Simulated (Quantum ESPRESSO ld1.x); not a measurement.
All-electron atom: the californium ion Cf77+ in [Ar] 3d3. Method: Dirac Kohn-Sham, LDA (Slater exchange, VWN5 correlation), spin-unpolarised, spherical densities, point nucleus; open shells fill j = l - 1/2 first; computed with ld1.x of Quantum ESPRESSO 7.5.

Unscreened Slater integrals over Kohn-Sham orbitals (eV). Large and small components are both included. Empty in this configuration: 3d5/2, 4p1/2, 4p3/2, 4s1/2.

integral          value
F0(4p3/2,4p3/2)  93.260
F2(4p3/2,4p3/2)  47.347
F0(4p3/2,4p1/2)  97.405
G2(4p3/2,4p1/2)  45.712
F0(4p3/2,4s1/2)  96.093
G1(4p3/2,4s1/2)  61.982
F0(4p3/2,3d5/2)  117.57
F2(4p3/2,3d5/2)  35.714
G1(4p3/2,3d5/2)  11.192
G3(4p3/2,3d5/2)  11.586
F0(4p3/2,3d3/2)  118.65
F2(4p3/2,3d3/2)  34.846
G1(4p3/2,3d3/2)  11.173
G3(4p3/2,3d3/2)  11.274
F0(4p1/2,4p1/2)  102.57
F0(4p1/2,4s1/2)  100.88
G1(4p1/2,4s1/2)  65.097
F0(4p1/2,3d5/2)  126.63
G3(4p1/2,3d5/2)  13.383
F0(4p1/2,3d3/2)  127.90
G1(4p1/2,3d3/2)  13.084
F0(4s1/2,4s1/2)  99.426
F0(4s1/2,3d5/2)  123.17
G2(4s1/2,3d5/2)  12.464
F0(4s1/2,3d3/2)  124.28
G2(4s1/2,3d3/2)  12.219
F0(3d5/2,3d5/2)  203.79
F2(3d5/2,3d5/2)  105.82
F4(3d5/2,3d5/2)  68.577
F0(3d5/2,3d3/2)  207.97
F2(3d5/2,3d3/2)  106.97
G2(3d5/2,3d3/2)  102.98
G4(3d5/2,3d3/2)  66.671
F0(3d3/2,3d3/2)  212.54
F2(3d3/2,3d3/2)  108.59

Run time: the run behind this took 0.67 s of wall time on one thread (processor not recorded).
